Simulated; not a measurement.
Rg I, configuration [Rn] 5f14 6d10 7s0.5 7d0.5 (fractional occupations, a model configuration). Method: Dirac Kohn-Sham, PBE, spin-unpolarised, spherical densities, finite nucleus; open shells fill j = l - 1/2 first; Fermi nuclear charge, rms radius 6.05 fm (estimated from 0.836 A^(1/3) + 0.57 fm); computed with a radial shooting solver on a logarithmic mesh with Libxc functionals.

Unscreened Slater integrals over Kohn-Sham orbitals (hartree). Large and small components are both included. Empty in this configuration: 7d5/2.

integral,value
"F0(7d3/2,7d3/2)",0.058718
"F2(7d3/2,7d3/2)",0.032390
"F0(7d3/2,6d5/2)",0.074358
"F2(7d3/2,6d5/2)",0.0030784
"G2(7d3/2,6d5/2)",0.00028510
"G4(7d3/2,6d5/2)",0.00022336
"F0(7d3/2,7s1/2)",0.074250
"G2(7d3/2,7s1/2)",0.00039644
"F0(7d3/2,6d3/2)",0.074388
"F2(7d3/2,6d3/2)",0.0026278
"G0(7d3/2,6d3/2)",0.00022587
"G2(7d3/2,6d3/2)",0.00025757
"F0(7d3/2,7d5/2)",0.058433
"F2(7d3/2,7d5/2)",0.032376
"G2(7d3/2,7d5/2)",0.032371
"G4(7d3/2,7d5/2)",0.021628
"F0(6d5/2,6d5/2)",0.47814
"F2(6d5/2,6d5/2)",0.24845
"F4(6d5/2,6d5/2)",0.16422
"F0(6d5/2,7s1/2)",0.40057
"G2(6d5/2,7s1/2)",0.15263
"F0(6d5/2,6d3/2)",0.49833
"F2(6d5/2,6d3/2)",0.25883
"G2(6d5/2,6d3/2)",0.25728
"G4(6d5/2,6d3/2)",0.17063
"F0(6d5/2,7d5/2)",0.073274
"F2(6d5/2,7d5/2)",0.0029331
"F4(6d5/2,7d5/2)",0.00056423
"G0(6d5/2,7d5/2)",0.00030147
"G2(6d5/2,7d5/2)",0.00033479
"G4(6d5/2,7d5/2)",0.00025712
"F0(7s1/2,7s1/2)",0.35946
"F0(7s1/2,6d3/2)",0.41084
"G2(7s1/2,6d3/2)",0.13593
"F0(7s1/2,7d5/2)",0.073143
"G2(7s1/2,7d5/2)",0.00029751
"F0(6d3/2,6d3/2)",0.52142
"F2(6d3/2,6d3/2)",0.27326
"F0(6d3/2,7d5/2)",0.073309
"F2(6d3/2,7d5/2)",0.0025222
"G2(6d3/2,7d5/2)",0.00033386
"G4(6d3/2,7d5/2)",0.00025072
"F0(7d5/2,7d5/2)",0.058157
"F2(7d5/2,7d5/2)",0.032374
"F4(7d5/2,7d5/2)",0.021665

The run behind this took 0.26 s (wall time) on one thread (processor not recorded).
